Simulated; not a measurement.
Kinetic energies: the exact non-interacting value of the Kohn-Sham orbitals and orbital-free approximations, as 100 (|E| - |E exact|)/|E exact|, negative where the magnitude is too small. Species: Au [Xe] 4f14 5d10 6s1; At2+ [Hg] 6p3; Ra [Rn] 7s2; As [Ar] 3d10 4s2 4p3. Calculated with a radial shooting solver on a logarithmic mesh with Libxc functionals: non-relativistic Kohn-Sham, PBE, spin-polarised, spherical densities, point nucleus. Every spin shell is full or empty, so the densities are truly spherical. Functionals are evaluated on that one density, not self-consistently.

[
 {"functional": "exact (hartree)", "Au": "17864.8", "At2+": "21265.0", "Ra": "23093.3", "As": "2234.14"},
 {"functional": "Thomas-Fermi", "Au": "-4.65", "At2+": "-4.51", "Ra": "-4.46", "As": "-6.09"},
 {"functional": "von Weizsacker", "Au": "-64.44", "At2+": "-65.31", "Ra": "-65.72", "As": "-52.24"},
 {"functional": "TF + vW", "Au": "+30.91", "At2+": "+30.17", "Ra": "+29.82", "As": "+41.67"},
 {"functional": "TF + vW/9", "Au": "-0.69", "At2+": "-0.66", "Ra": "-0.65", "As": "-0.78"},
 {"functional": "TF + vW/5", "Au": "+2.47", "At2+": "+2.42", "Ra": "+2.40", "As": "+3.47"},
 {"functional": "LC94", "Au": "+0.01", "At2+": "+0.04", "Ra": "+0.04", "As": "-0.02"},
 {"functional": "revAPBEK", "Au": "+0.17", "At2+": "+0.19", "Ra": "+0.19", "As": "+0.29"},
 {"functional": "Perdew 92", "Au": "-0.69", "At2+": "-0.65", "Ra": "-0.64", "As": "-0.77"},
 {"functional": "Thakkar", "Au": "-0.79", "At2+": "-0.78", "Ra": "-0.79", "As": "-0.50"},
 {"functional": "Pearson", "Au": "-0.85", "At2+": "-0.81", "Ra": "-0.79", "As": "-1.16"},
 {"functional": "LKT", "Au": "+15.98", "At2+": "+15.56", "Ra": "+15.36", "As": "+22.52"},
 {"functional": "PG1", "Au": "+12.45", "At2+": "+12.13", "Ra": "+11.96", "As": "+17.81"},
 {"functional": "DePristo-Kress", "Au": "-0.21", "At2+": "-0.19", "Ra": "-0.19", "As": "-0.12"},
 {"functional": "Ernzerhof", "Au": "-0.48", "At2+": "-0.46", "Ra": "-0.45", "As": "-0.42"}
]

Timing: 4 timed runs behind this took 0.21 to 0.33 s of wall time each, on one thread (processor not recorded).
